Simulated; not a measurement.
Reactions of `N[SiH2]S[SiH](N)O`.

Program: an electronic-structure code. Geometries: PBE0-D4/def2-TZVP. ΔE: electronic, gas phase. CCSD(T)/CBS adds triple-zeta CCSD(T) − MP2 to the extrapolated MP2 energy (def2 sets, frozen cores). This one scheme is used for every species, atoms too. Open shells (•) are unrestricted, without spin–orbit coupling. Spin–orbit coupling would lower the free atoms: a little for O, S, Si. def2 core potentials past Kr. Bonds to Br, Se, Sn are less sure, by a few kJ/mol each and by 10 to 20 or more in all where they break to atoms, as the def2 sets lack core-valence functions. Scalar relativity is left out up to krypton. One conformer a species, not always the lowest.

```csv
reaction,MP2/CBS(def2) (eV),CCSD(T)/CBS(def2) (eV)
`N[SiH2]S[SiH](N)O` + `BNC` → `BN(C)[SiH2]N` + `N[SiH](O)S`,0.45,0.41
`N[SiH2]S[SiH](N)O` + HCl → `N[SiH2]S[SiH](N)Cl` + H₂O,0.03,0.08
`N[SiH2]S[SiH](N)O` + H₂ → `N[SiH](O)S[SiH3]` + NH₃,0.59,0.51
`N[SiH2]S[SiH](N)O` + `[OH][SnH3]` → `N[SiH2][O][SnH3]` + `N[SiH](O)S`,-0.40,-0.45
`N[SiH2]S[SiH](N)O` + H₂S → `N[SiH](O)S` + `N[SiH2]S`,0.28,0.26
`N[SiH2]S[SiH](N)O` + `[SiH3]S` → `N[SiH](O)S[SiH3]` + `N[SiH2]S`,0.16,0.16
`N[SiH2]S[SiH](N)O` → `N[Si]O` + `N[SiH2]S`,2.54,2.34
`N[SiH2]S[SiH](N)O` → 8 H• + 2 N• + O• + S• + 2 Si•,51.78,51.04
`N[SiH2]S[SiH](N)O` + HBr → `N[SiH](O)Br` + `N[SiH2]S`,-0.18,-0.18
`N[SiH2]S[SiH](N)O` + `[AlH2][SeH]` → `N[SiH2][AlH][SeH]` + `N[SiH](O)S`,1.12,0.99
```

Largest T1 diagnostic: 0.014, for `[OH][SnH3]`.

Wall times of runs on species here (2 to 14 atoms): PBE0-D4/def2-TZVP relaxation (20 runs), 0.15 s to 3 min each on 2 to 4 threads, plus one NVIDIA H100 GPU for 2 of the runs; PBE0-D4/def2-TZVP vibrational analysis (15 runs), 0.15 s to 2.8 min each on 2 to 4 threads. They ran on various AMD EPYC, Arm Neoverse and Intel Xeon processors (where recorded). Some hosts and some GPUs were shared, so the times are rough. The program was a development build.
